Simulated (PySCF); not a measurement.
Start geometry of `O=[N+]([O-])C1=CC=CC=C1I` from GFN2-xTB (Å):
```
atom  x, y, z in Å
O1     3.0226    0.3050    0.4699
N2     2.2405   -0.4347   -0.0954
O3     2.5623   -1.4336   -0.6956
C4     0.8646   -0.1464   -0.0419
C5    -0.0262   -1.2492   -0.1634
C6    -1.3943   -1.0672   -0.0881
C7    -1.9004    0.2017    0.0796
C8    -1.0511    1.3010    0.1671
C9     0.3105    1.1381    0.1439
I10    1.4967    2.8635    0.2392
H11    0.4074   -2.2226   -0.2780
H12   -2.0402   -1.9238   -0.1561
H13   -3.0056    0.3633    0.1216
H14   -1.4938    2.2899    0.2894
```

Problem. What comes out of this run: PBE0-D3(BJ)/def2-SVP geometry optimisation, gas phase, def2 core potentials past Kr in PySCF?

Solution. 
```
atom  x, y, z in Å
O1     3.1049    0.7865    0.7817
N2     2.3442    0.0767    0.1686
O3     2.6581   -0.8907   -0.4889
C4     0.9081    0.3825    0.2472
C5     0.0522   -0.7174    0.1986
C6    -1.3199   -0.5378    0.3029
C7    -1.8333    0.7520    0.4293
C8    -0.9788    1.8505    0.4511
C9     0.4076    1.6840    0.3702
I10    1.5686    3.4305    0.3543
H11    0.4962   -1.7061    0.0780
H12   -1.9857   -1.4025    0.2804
H13   -2.9110    0.9121    0.5059
H14   -1.3888    2.8586    0.5304
```

The energy falls by 0.148 eV over 9 energy and gradient evaluations, the largest force component goes from 0.0577 to 1.9e-04 Eh/bohr, and the atoms move by 0.049 Å rms after alignment. The bond that changes most is N2–C4 (nitro nitrogen to aromatic carbon bearing nitrogen), which lengthens by 0.064 Å. Bonds longer at the end by more than 0.005 Å: 6 of 14; shorter: 4. Among the angles that change most is C5–C4–C9, from 118.1° to 121.1°. Rotational constants go from 1297, 665.9, 446.0 to 1265, 657.9, 441.5 MHz. The orientation of the end geometry is arbitrary; only internal coordinates are fixed.

The run used 172 basis functions and 72 SCF cycles in all. Time: 1.9 min; peak memory 0.74 GiB. Hardware: one thread of an Intel Xeon 6975P-C (shared host).

Whether it is a minimum is left open (no frequencies).
